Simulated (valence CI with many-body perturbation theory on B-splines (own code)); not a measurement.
# Level structure of Es XXXVI

Computed by configuration interaction combined with many-body perturbation theory (CI+MBPT): four valence electrons over a frozen Dirac-Fock core [Kr] 4d10 4f14, a basis of 11 s, 11 p, 9 d, 7 f, 5 g, 2 h, 1 i functions for each j, with the one-electron correlation potential Σ1, the two-electron term Σ2, the three-electron term Σ3, Breit, model QED; selected CI, second order for the rest (own B-spline code, finite nucleus).

No measured spectrum was set against this ion. As an estimate, large intervals hold to a few tenths of a per cent, small ones and those within an open d or f shell to about a per cent. The list stops below the first excitations out of the core.

Levels 1 to 7 of 7, with energies above the lowest level, (5s^2 5p1/2^2) J=0. "Leading %" is the weight of the configuration and term that name the level; weights of strongly mixed levels are sums over their largest components and can fall short. In the jj column 3d3/2^4 stands for four electrons in 3d with j = 3/2. Lifetimes count E1, E2, E3, M1 and M2 decay at the calculated energies, and are blank where another channel may lead or the interval is too uncertain; long ones can be off by a factor of two.

| No. | Configuration | Term | J | E (eV) | Leading % | Leading jj | Lifetime |
| --- | --- | --- | --- | --- | --- | --- | --- |
| 1 | 5s²5p² | ³P | 0 | 0.00 | 69 | 5s^2 5p1/2^2 (100 %) |  |
| 2 | 5s²5p² | ³P | 1 | 112.38 | 100 | 5s^2 5p1/2 5p3/2 (100 %) | 118 ns |
| 3 | 5s²5p² | ¹D | 2 | 115.32 | 65 | 5s^2 5p1/2 5p3/2 (100 %) | 691 ns |
| 4 | 5s5p³ | ³P° | 2 | 193.96 | 47 | 5s 5p1/2^2 5p3/2 (98 %) | 36.3 ps |
| 5 | 5s5p³ | ³D° | 1 | 203.74 | 33 | 5s 5p1/2^2 5p3/2 (96 %) | 1.43 ps |
| 6 | 5s²5p² | ³P | 2 | 230.06 | 64 | 5s^2 5p3/2^2 (99 %) | 36.3 ns |
| 7 | 5s²5p² | ¹S | 0 | 236.51 | 68 | 5s^2 5p3/2^2 (99 %) | 33.3 ns |

The ionisation energy to 5s²5p ²P°1/2 of the next ion comes out as 1323.3 eV (NIST: 1310 ± 70 eV (theoretical)). All 7 levels together are meant to be complete up to 238.23 eV.

Run time: the calculation behind this took 95 s (wall time) on one thread of Arm Neoverse V2. The host was shared with other jobs, which can slow a run.
